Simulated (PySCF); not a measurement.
Isomers of C8H9N, one GFN2-xTB conformer each. Single-point energies are computed at PBE0/pcSseg-1 (PySCF, gas phase, no added dispersion term), electronic only.

```tsv
SMILES	GFN2-xTB relative energy (kcal/mol)
C[C@@H]1[C@H]2[C@H]3C[C@]1(C#N)[C@H]32	32.6
C=C/C=C(/C#N)C(=C)C	44.1
C=CCc1ccccn1	0.0
```

Conformers: `[CH2:1]=[CH:2]/[CH:3]=[C:4](/[C:5]#[N:6])[C:7](=[CH2:8])[CH3:9]` with C1–C2–C3–C4 -174°, C3–C4–C7–C8 48°; `[CH2:1]=[CH:2][CH2:3][c:4]1[cH:5][cH:6][cH:7][cH:8][n:9]1` with C1–C2–C3–C4 121°, C2–C3–C4–C5 -73°.

Task: What does PBE0/pcSseg-1 give for the same structures?

Result: 
```tsv
SMILES	PBE0/pcSseg-1 E (Eh)	PBE0/pcSseg-1 (kcal/mol)	GFN2-xTB (kcal/mol)	point group
C=CCc1ccccn1	-364.51022	0.0	0.0	C1
C=C/C=C(/C#N)C(=C)C	-364.45862	32.4	44.1	C1
C[C@@H]1[C@H]2[C@H]3C[C@]1(C#N)[C@H]32	-364.43798	45.3	32.6	C1
```

Both levels put the same isomer lowest; measured from each level's own lowest isomer, the values differ by up to 12.7 kcal/mol (C[C@@H]1[C@H]2[C@H]3C[C@]1(C#N)[C@H]32: 32.6 against 45.3). As drawn, the lowest has an aromatic ring and a C=C bond outside aromatic rings, which the highest lacks; the highest has a three-membered ring, a four-membered ring and a C≡N group, which the lowest lacks.

Task: Which frontier levels, dipoles and rotational constants go with these structures?

Result: 
| SMILES | HOMO (eV, PBE0/pcSseg-1) | LUMO (eV) | dipole (D) | A, B, C (MHz) |
| --- | --- | --- | --- | --- |
| C=CCc1ccccn1 | -7.22 | -0.75 | 1.92 | 4142, 1040, 899.5 |
| C=C/C=C(/C#N)C(=C)C | -7.00 | -2.15 | 4.31 | 2212, 1203, 849.7 |
| C[C@@H]1[C@H]2[C@H]3C[C@]1(C#N)[C@H]32 | -7.83 | 0.45 | 4.28 | 2614, 1803, 1285 |

Cost: 3 timed runs behind this (PBE0/pcSseg-1 NMR shielding; inputs of 18 atoms) needed 33 to 58 s of wall time each, on one thread of various Arm Neoverse processors. The hosts were shared with other jobs, which can slow a run.
